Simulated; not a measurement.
All-electron atom: O7+ in 2p1 (not the ground configuration). Calculated with a radial shooting solver on a logarithmic mesh with Libxc functionals: non-relativistic Kohn-Sham, LDA (Slater exchange, Perdew-Zunger correlation), spin-unpolarised, spherical densities, point nucleus; without spin polarisation the odd electron is poorly described.

Normalised radial functions P(r) = r R(r), r in bohr:

```
   r/bohr * 2p (the largest magnitude, 1.24, reaches the edge; | marks zero)
  0.01209 *
  0.01454 *
  0.01747 *
  0.02117 |*
  0.02545 |*
  0.03059 |*
  0.03706 | *
  0.04455 |  *
  0.05355 |   *
  0.06489 |    *
  0.07799 |      *
  0.09375 |         *
   0.1136 |            *
   0.1365 |                *
   0.1641 |                     *
   0.1989 |                            *
    0.239 |                                  *
   0.2873 |                                         *
   0.3482 |                                                *
   0.4185 |                                                    *
    0.503 |                                                      *
   0.6095 |                                                    *
   0.7326 |                                              *
   0.8806 |                                     *
    1.067 |                          *
    1.283 |                *
    1.542 |        *
    1.868 |   *
    2.245 |*
```

2p: eigenvalue -198.15 eV, 0 radial nodes, <r> = 0.634 bohr, 90 % of the charge inside 1.02 bohr.

Cost: the run behind this took 0.01 s of wall time on one thread (processor not recorded).
